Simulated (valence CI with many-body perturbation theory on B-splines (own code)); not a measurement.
Sg25+ in brief

Method: relativistic CI+MBPT: three valence electrons over a frozen Dirac-Fock core [Xe] 4f14 5d10, a basis of 7 s, 7 p, 7 d, 7 f, 4 g, 2 h functions for each j, with the one-electron correlation potential Σ1, the two-electron term Σ2, the three-electron term Σ3, Breit, model QED; selected CI, second order for the rest, scaled by the run's own slope (own B-spline code, finite nucleus).

No measured spectrum was set against this ion. As an estimate, terms of the open shell hold to a few per cent of their energy, and close levels can change places; configurations with another count of f electrons can be misplaced by thousands of cm⁻¹. Excitations out of the core, of the other parity, are not computed and may begin above about 138 eV (a cautious bound); beyond it only levels of the ground parity were kept, without lifetimes. The start configuration was taken from a lighter ion of the sequence.

Levels are named by their leading jj configuration (3d3/2^4 stands for four electrons in 3d with j = 3/2), which in mixed levels can hold well under half, so a name can repeat and another be missing.

Rates and lifetimes use the calculated energies. Strong lines usually hold to 10 to 20 %, long lifetimes can be off by a factor of two.

Task: What is the ground level?

Result: (5f5/2 6s^2) J=5/2, composition 98 % 5f 6s2 2F°, g = 0.854.

Task: Where does the other parity begin?

Result: At (5f5/2^2 6s) J=7/2, 4919 cm⁻¹.

Task: What is the ionisation energy?

Result: 613.57 eV.

Task: Among levels below 1115500 cm⁻¹, which E1 lines absorb most strongly from the ground level?

Result: to (5f5/2 6s 6p3/2) J=7/2 at 12.49 nm, f = 0.633; to (5f5/2 6s 6p3/2) J=5/2 at 12.67 nm, f = 0.521; to (5f5/2 6s 6p3/2) J=3/2 at 12.42 nm, f = 0.352.

Task: How well does LS coupling describe the low levels?

Result: Among the lowest 20 levels the leading LS term, summed over configurations, holds 66 % on average. For single configurations the figures are 66 % in LS and 94 % in jj coupling. Terms mix most in the J = 3/2 level at 57953 cm⁻¹, where the leading one holds 40 %.

The run behind this needed 5.2 min (wall time) on one thread of Intel Xeon at 2.3 GHz. The host was shared, so the time is rough.
